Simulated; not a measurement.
A set of 12 reactions (substitution), with CCSD(T)/CBS values in kJ/mol:

| reaction | ΔE |
| --- | --- |
| `O[SiH](O)C[SiH2]F` + H–F → `O[SiH](O)CF` + `F[SiH3]` | 148.0 |
| `C[S][Sn][NH2]` + `[CH3][Ge]([OH])([OH])[Cl]` → `C[O][Ge]([CH3])([OH])[Cl]` + `[NH2][Sn][SH]` | 33.1 |
| `CS[Si]N` + `N[SiH2]F` → `CN[SiH2]F` + `N[Si]S` | 26.7 |
| `C[Si@@H](O)[Si@H](O)Cl` + `C[NH][Hf]([Cl])([O]C)[N](C)C` → `C[O][Hf]([Cl])([N](C)C)[N](C)C` + `O[SiH2][SiH](O)Cl` | 69.6 |
| `C=C(C)OC` + `[F][Sn]([F])([F])[SH]` → `C[S][Sn]([F])([F])[F]` + `C=C(C)O` | -31.8 |
| `C#C/C=C/F` + `CN[SiH2]F` → `C#CN(C)[SiH2]F` + `C=CF` | 39.0 |
| `COBCN` + `C[N](C)[Cd][SH]` → `C[S][Cd][N](C)C` + `NCBO` | -41.3 |
| `CC[Si](F)(F)Cl` + `N=C[SiH3]` → `C/N=C\[SiH3]` + `C[Si](F)(F)Cl` | 8.4 |
| `CC(O)NC=O` + `OC[SiH2]Cl` → `O=COC[SiH2]Cl` + `CC(N)O` | -5.0 |
| `[CH3][GeH]([F])[CH2]F` + `C=N` → `C=NCF` + `[CH3][GeH2][F]` | -0.9 |
| `C[SiH2]C(N)=O` + NH₃ → `NC(N)=O` + `C[SiH3]` | -13.6 |
| `Cc1cccc(C)n1` + `NB(F)[SiH3]` → `CNB(F)[SiH3]` + `Cc1ccccn1` | 49.4 |

Program: an electronic-structure code. Geometries: PBE0-D4/def2-TZVP. ΔE: electronic, gas phase. CCSD(T)/CBS adds triple-zeta CCSD(T) − MP2 to the extrapolated MP2 energy (def2 sets, frozen cores). This one scheme is used for every species. Double bonds are as drawn, so ΔE can hold a change between cis and trans. Functionals use def2-TZVPP. B3LYP here is the variant with VWN-RPA as its local correlation; programs differ in this. def2 core potentials past Kr. For Cd, Ge, Hf, Sn outer-core shells are correlated without core-valence functions, which leaves a few kJ/mol of doubt a bond. Scalar relativity is left out up to krypton. One conformer a species, not always the lowest.

**Question.** Give the mean, mean absolute and largest difference (level minus CCSD(T)/CBS, kJ/mol) for: PBE-D4, r2SCAN-D4, ωB97X-V, ωB97M-V, B2PLYP, PBE0, B3LYP, HF/def2-TZVPP, MP2/def2-TZVPP, SCS-MP2/def2-TZVPP, HF/def2-QZVPP, MP2/def2-QZVPP, SCS-MP2/def2-QZVPP, CCSD/CBS(def2). (Best estimate.)

**Answer.** The program gave:
```
             level  mean  mean absolute  largest
            PBE-D4  -2.4            3.5     -9.7
         r2SCAN-D4  -2.2            3.7     -8.1
           ωB97X-V  -3.5            5.2    -15.5
           ωB97M-V  -1.7            2.9     -8.1
            B2PLYP  -2.6            3.9    -17.0
              PBE0  -2.5            4.2    -12.2
             B3LYP  -3.9            6.9    -30.1
     HF/def2-TZVPP  -5.9           12.5    -37.0
    MP2/def2-TZVPP   0.1            2.8      8.6
SCS-MP2/def2-TZVPP  -1.9            2.9     -7.3
     HF/def2-QZVPP  -5.8           12.7    -37.6
    MP2/def2-QZVPP   1.0            3.1     10.9
SCS-MP2/def2-QZVPP  -0.9            1.3     -4.9
    CCSD/CBS(def2)  -0.3            1.9     -4.4
```

The largest T1 diagnostic in the set is 0.016, for `[NH2][Sn][SH]` (customary mark 0.02).

CCSD(T)/CBS is a level of theory with its own doubt, and the functionals carry their triple-zeta basis error, so these figures describe this set and don't rank the functionals.

Wall-clock times of runs on species here (2 to 25 atoms): PBE-D4/def2-TZVPP single point (47 runs), 0.2 to 23 s each on 2 to 4 threads, plus one NVIDIA H100 GPU for 9 of the runs; r2SCAN-D4/def2-TZVPP single point (47 runs), 0.5 to 27 s each on 2 to 4 threads, plus one NVIDIA H100 GPU for 9 of the runs; wB97X-V/def2-TZVPP single point (47 runs), 0.4 to 37 s each on 2 to 4 threads, plus one NVIDIA H100 GPU for 9 of the runs; CCSD(T)/def2-QZVPP single point (6 runs), 0.75 to 84 s each on 2 to 4 threads, plus one NVIDIA H100 GPU for one of the runs; PBE0-D4/def2-TZVP relaxation (47 runs), 0.76 s to 5.1 min each on 2 to 4 threads, plus one NVIDIA H100 GPU for 9 of the runs; PBE0-D4/def2-TZVP vibrational analysis (32 runs), 1.2 s to 4.7 min each on 2 to 4 threads, plus one NVIDIA H100 GPU for 2 of the runs. They ran on various AMD EPYC, Arm Neoverse and Intel Xeon processors (where recorded). Some hosts and some GPUs were shared, and the program was a development build.
